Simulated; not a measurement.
Species: U+. Configuration: [Rn] 5f3 7s2. Method: non-relativistic Kohn-Sham, PBE, spin-unpolarised, spherical densities, point nucleus; relativity is left out, which matters for an element this heavy; computed with a radial shooting solver on a logarithmic mesh with Libxc functionals.

Normalised radial functions P(r) = r R(r), r in bohr:

r              5p       5f
0.002706   0.0126   0.0000
0.004373   0.0305   0.0000
0.007067   0.0700   0.0000
0.01142    0.1484   0.0002
0.01846    0.2728   0.0010
0.02983    0.3853   0.0054
0.04821    0.2853   0.0250
0.0779    -0.2050   0.0947
0.1259    -0.5383   0.2640
0.2035     0.2500   0.4598
0.3288     0.7045   0.3227
0.5314    -0.7773  -0.3393
0.8588    -1.2584  -0.9096
1.388     -0.3560  -0.8001
2.243     -0.0205  -0.3705
3.625     -0.0001  -0.0880
5.858     0.0000  -0.0086
9.466     0.0000  -0.0002

5p: eigenvalue -199.08 eV, 3 radial nodes at r = 0.0659, 0.183, 0.428 bohr, <r> = 0.789 bohr, 90 % of the charge inside 1.12 bohr. 5f: eigenvalue -17.710 eV, 1 radial node at r = 0.429 bohr, <r> = 1.29 bohr, 90 % of the charge inside 2.04 bohr.

Run time: the run behind this needed 0.13 s on one thread (processor not recorded).
